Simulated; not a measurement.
The gradient vanishes at this geometry of WH6.

```xyz
7

W      0.0000     0.0000     0.0000
H      1.3649     0.0000     1.0558
H     -0.6824     1.1822     1.0555
H     -0.6824    -1.1822     1.0555
H      1.3649     0.0000    -1.0558
H     -0.6824     1.1822    -1.0555
H     -0.6824    -1.1822    -1.0555
```
Charge 0, spin multiplicity 1.

Problem. Minimum or saddle, according to CAM-B3LYP/def2-TZVP with def2 ECPs, restricted?

Solution. Saddle of order 3, 1142i, 396i, 395i cm⁻¹. Modes (cm⁻¹): 1142i, 396i, 395i, 474, 475, 847 (the lowest ones). The lowest imaginary mode moves mainly the six hydrogens, all about equally. Stepping along it and relaxing lowers the energy by 29.7 kcal/mol: the bonds are kept, in a shape that is six-coordinate with largest angles of 120° and 120° (that point against this one: H–W 1.66/1.71 against 1.73 Å; sorted bond angles differing by up to 27°), and the point group is then C3v (minimum). Another start of this set ends 0.17 kcal/mol lower than the final point (six-coordinate with largest angles of 120° and 120°; that end against this one: sorted bond angles differing by up to 47°; C5v). Spin–orbit coupling is left out, which matters for heavy atoms.
